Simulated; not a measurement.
The same ligand exchange along the group O, Se, Te.

Gas-phase electronic energies from the program, PBE0-D4/def2-TZVP geometries. CCSD(T)/CBS adds triple-zeta CCSD(T) − MP2 to the extrapolated MP2 energy (def2 sets, frozen cores). This one scheme is used for every species. DFT in def2-TZVPP. Elements past krypton have def2 core potentials. For Se, Te outer-core shells are correlated without core-valence functions, which leaves a few kJ/mol of doubt a bond. Scalar relativity is left out up to krypton. Each species was taken in one conformer, which may not be the lowest.

```
                                                      reaction  CCSD(T)/CBS(def2) (kJ/mol)
  `[CH3][Al]([CH3])[OH]` + NH₃ → `[CH3][Al]([CH3])[NH2]` + H₂O                           ?
`[CH3][Al]([CH3])[SeH]` + NH₃ → `[CH3][Al]([CH3])[NH2]` + H₂Se                          37
`[CH3][Al]([CH3])[TeH]` + NH₃ → `[CH3][Al]([CH3])[NH2]` + H₂Te                          36
```

**Question.** Fill in the missing values. (Estimate.)

**Answer.** Computed: `[CH3][Al]([CH3])[OH]` + NH₃ → `[CH3][Al]([CH3])[NH2]` + H₂O: +44.4 kJ/mol.

Largest T1 diagnostic: 0.011, for `[CH3][Al]([CH3])[OH]`.

Wall times of runs on species here (3 to 12 atoms): PBE0-D4/def2-TZVPP single point (8 runs), 0.2 to 6.5 s each; PBE0-D4/def2-TZVP vibrational analysis (8 runs), 0.8 s to 4.7 min each. They ran on 2 to 4 threads of AMD EPYC 7R13 or Arm Neoverse V1 (where recorded). Some hosts were shared, so the times are rough. The program was a development build.
